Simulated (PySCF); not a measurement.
The aim was a calculation of H₄BN, charge -1, doublet, at a GFN2-xTB geometry (a state made from the parent by changing its charge; the spin is typed, not shown lowest) with CCSD/pcseg-1 (PySCF).

Input for PySCF:
```python
from pyscf import gto, scf, cc

mol = gto.M(
    atom='''
B    -0.85821139    0.10739517   -0.15583823
N     0.69923672   -0.10831351   -0.09977272
H    -1.46270089   -0.95255085    0.11348944
H     1.14447758    0.79761676    0.05102349
H     0.97246411   -0.67504134    0.71402463
''',
    basis='pcseg-1',
    charge=-1,
    spin=1,
    verbose=4,
)

mf = scf.UHF(mol)
mf.kernel()

mycc = cc.CCSD(mf)
mycc.kernel()
print('E(CCSD) = %.10f' % mycc.e_tot)
mf.analyze()
```

The log (banner, timings and long lists left out):

```
Traceback (most recent call last):
  File "input.py", line 3, in <module>
  File "site-packages/pyscf/gto/mole.py", line 119, in M
  File "site-packages/pyscf/gto/mole.py", line 2604, in build
  File "site-packages/pyscf/gto/mole.py", line 2392, in nelec
RuntimeError: Electron number 16 and spin 1 are not consistent
Note mol.spin = 2S = Nalpha - Nbeta, not 2S+1
```

### Question
What went wrong, and how is it mended?

### Answer
The line of atom 4 (H) was lost. The program stops before any SCF cycle: `RuntimeError: Electron number 16 and spin 1 are not consistent`. Mend: put the missing hydrogen line back.
```diff
+H    -1.25784084    1.05119416    0.59906258
```
The mended run converges to -81.67549 Eh.
